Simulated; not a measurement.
Consider the redistribution: `C=C[SiH2]C(=O)S` + `[SiH3][O][GeH3]` → `C=C[SiH2][GeH3]` + `O=C(S)O[SiH3]`.

Gas-phase electronic energies from the program, PBE0-D4/def2-TZVP geometries. CCSD(T)/CBS is the MP2 limit (def2-TZVPP, def2-QZVPP) plus CCSD(T) − MP2 in def2-TZVPP, frozen cores. Functionals use def2-TZVPP. For Ge outer-core shells are correlated without core-valence functions, which leaves a few kJ/mol of doubt a bond. Scalar relativity is left out up to krypton. One conformer a species, not always the lowest.

(1) Is it downhill or uphill in electronic energy at CCSD(T)/CBS, and by how much? (Estimate.)

(2) What do these levels give: ωB97X-V, ωB97M-V, PBE, PBE0, SCS-MP2/def2-TZVPP, HF/CBS(def2)? (Best estimate.)

Largest T1 diagnostic among the species: 0.016.

Results:

(1) Computed: Uphill: ΔE = +2.0 kcal/mol.

(2) The calculation gave: ωB97X-V -0.2, ωB97M-V 0.4, PBE -2.2, PBE0 -2.6, SCS-MP2/def2-TZVPP 4.2, HF/CBS(def2) 3.9 kcal/mol.

Wall-clock times of runs on species here: CCSD(T)/def2-TZVPP single point (4 runs), 26 s to 3.5 min each. They ran on 2 to 4 threads of various Arm Neoverse and Intel Xeon processors (where recorded). Some shared hosts; development build.
